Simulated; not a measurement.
Ga XXII, 10 electrons, occupied as [Ne] (the NIST ground configuration). Calculated with a radial shooting solver on a logarithmic mesh with Libxc functionals: scalar-relativistic Kohn-Sham, PBEsol, spin-polarised, spherical densities, finite nucleus; Fermi nuclear charge, rms radius 3.9973 fm.

Local quantities along the radius. ELF = 1/(1 + alpha^2) is the electron localisation function; alpha = (tau - tau_W)/tau_unif compares the Pauli kinetic energy density with that of the uniform gas (summed over spins); -r V(r) is the screened charge that the Kohn-Sham potential of spin up presents (atomic units); r v_xc is r times the local exchange-correlation potential of spin up (hartree bohr); s = |grad rho|/(2 (3 pi^2)^(1/3) rho^(4/3)) is the reduced gradient. tau is taken from the large components.

r (bohr),ELF,alpha,-r V(r),r v_xc,s
0.002165,1.000,0.01669,30.83,-0.08067,0.5073
0.002645,1.000,0.01700,30.78,-0.09218,0.4881
0.003205,1.000,0.01752,30.73,-0.1055,0.4746
0.003883,1.000,0.01830,30.67,-0.1214,0.4654
0.004705,1.000,0.01942,30.59,-0.1400,0.4601
0.005701,1.000,0.02097,30.50,-0.1618,0.4586
0.006963,0.999,0.02322,30.38,-0.1881,0.4610
0.008437,0.999,0.02625,30.25,-0.2169,0.4674
0.01022,0.999,0.03053,30.09,-0.2492,0.4782
0.01239,0.999,0.03673,29.89,-0.2848,0.4939
0.01513,0.998,0.04651,29.65,-0.3248,0.5165
0.01833,0.996,0.06128,29.38,-0.3648,0.5453
0.02221,0.993,0.08545,29.06,-0.4047,0.5823
0.02691,0.984,0.1272,28.70,-0.4422,0.6286
0.03261,0.960,0.2032,28.28,-0.4746,0.6837
0.03983,0.888,0.3557,27.79,-0.4999,0.7440
0.04826,0.714,0.6336,27.26,-0.5149,0.7844
0.05848,0.460,1.083,26.68,-0.5227,0.7636
0.07085,0.300,1.529,26.04,-0.5325,0.6351
0.08654,0.303,1.516,25.36,-0.5718,0.4339
0.1049,0.461,1.081,24.70,-0.6533,0.3159
0.1271,0.677,0.6902,24.05,-0.7452,0.3212
0.154,0.813,0.4793,23.41,-0.8178,0.4096
0.1865,0.867,0.3909,22.84,-0.8515,0.5546
0.2278,0.874,0.3800,22.34,-0.8289,0.7811
0.2761,0.836,0.4430,21.96,-0.7410,1.131
0.3345,0.718,0.6261,21.67,-0.5931,1.742
0.4053,0.451,1.103,21.48,-0.4583,2.927
0.495,0.127,2.618,21.40,-0.3965,5.661
0.5998,0.015,8.229,21.28,-0.2818,12.33
0.7268,0.001,37.47,21.14,-0.1434,31.98

On this mesh the ELF has minima near r = 0.078 bohr, which separate the shells, and maxima near 0.0018 (1.00), 0.21 (0.88).

The run behind this took 0.11 s (wall time) on one thread of Intel Xeon Platinum 8259CL. The host was shared with other jobs.
